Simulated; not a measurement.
Fractional charge and spin in the 7s shell of lawrencium: the spin-up occupation runs from 0 to 1 and the spin-down occupation from 0 to 1; the fullest corner is Lr, [Rn] 5f14 7p(up 0.5, down 0.5) 7s(up 1, down 1). All-electron calculation, scalar-relativistic Kohn-Sham, BLYP, spin-polarised, spherical densities, finite nucleus; Fermi nuclear charge, rms radius of each element as measured or else 0.836 A^(1/3) + 0.57 fm. Program: a radial shooting solver on a logarithmic mesh with Libxc functionals. Energy (eV) minus the two flat planes that join the four corners (they meet along the diagonal where the two added fractions sum to one electron); zero is where a piecewise linear energy would lie.

down \ up       0    0.25     0.5    0.75       1
0           0.000  -0.628  -0.832  -0.619   0.000
0.25       -0.628  -0.800  -0.555   0.095  -0.557
0.5        -0.832  -0.555   0.127  -0.494  -0.732
0.75       -0.619   0.095  -0.494  -0.701  -0.541
1           0.000  -0.557  -0.732  -0.541   0.000

Corners above the fullest one (they belong to Lr+ and the next ion): (up 1, down 0) 9.308 eV, (up 0, down 1) 9.308 eV, (up 0, down 0) 25.404 eV. With half an added electron in each spin the energy lies 0.127 eV from the planes, and with half an added electron in spin up alone -0.832 eV. The planes are only a guide here: the flat-plane condition holds for ground states with one frontier orbital, while this shell lies below other occupied shells, so the corners above the fullest one are inner-hole states and not the ground states of those ions.

Time and hardware: 15 timed runs behind this took 0.46 to 0.49 s of wall time each (median 0.47 s), on one thread (processor not recorded).
